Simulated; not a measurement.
Neutral thorium, configuration [Rn] 5f1 6d2 7p1 (not the ground configuration). Method: non-relativistic Kohn-Sham, PBE, spin-polarised, spherical densities, point nucleus; open shells are filled with parallel spins first (spin-orbit coupling, left out, can overturn this in heavy ions); relativity is left out, which matters for an element this heavy; computed with a radial shooting solver on a logarithmic mesh with Libxc functionals.

Normalised radial functions P(r) = r R(r), r in bohr:

r,6d up,6d down
0.0005596,0.0000,0.0000
0.0007831,0.0000,0.0000
0.001096,0.0000,0.0000
0.001521,0.0000,0.0000
0.002129,0.0000,0.0000
0.002979,0.0001,0.0001
0.004168,0.0002,0.0002
0.005833,0.0004,0.0005
0.008097,0.0011,0.0011
0.01133,0.0028,0.0028
0.01586,0.0066,0.0067
0.02219,0.0151,0.0153
0.03105,0.0319,0.0322
0.04345,0.0605,0.0611
0.06031,0.0976,0.0985
0.0844,0.1254,0.1267
0.1181,0.1016,0.1026
0.1653,-0.0063,-0.0064
0.2313,-0.1451,-0.1466
0.321,-0.1621,-0.1636
0.4492,0.0268,0.0274
0.6286,0.2533,0.2558
0.8797,0.2234,0.2244
1.231,-0.1086,-0.1121
1.709,-0.4700,-0.4754
2.391,-0.6220,-0.6228
3.346,-0.5242,-0.5259
4.682,-0.3226,-0.3244
6.552,-0.1448,-0.1341
9.096,-0.0431,-0.0355
12.73,-0.0071,-0.0063
17.81,-0.0005,-0.0006

6d up: eigenvalue -3.741 eV, 3 radial nodes at r = 0.163, 0.434, 1.12 bohr, <r> = 3.14 bohr, 90 % of the charge inside 4.90 bohr. 6d down (empty): eigenvalue -2.427 eV, 3 radial nodes at r = 0.163, 0.433, 1.12 bohr, <r> = 3.11 bohr, 90 % of the charge inside 4.81 bohr.

Timing: the run behind this needed 0.2 s (wall time) on one thread (processor not recorded).
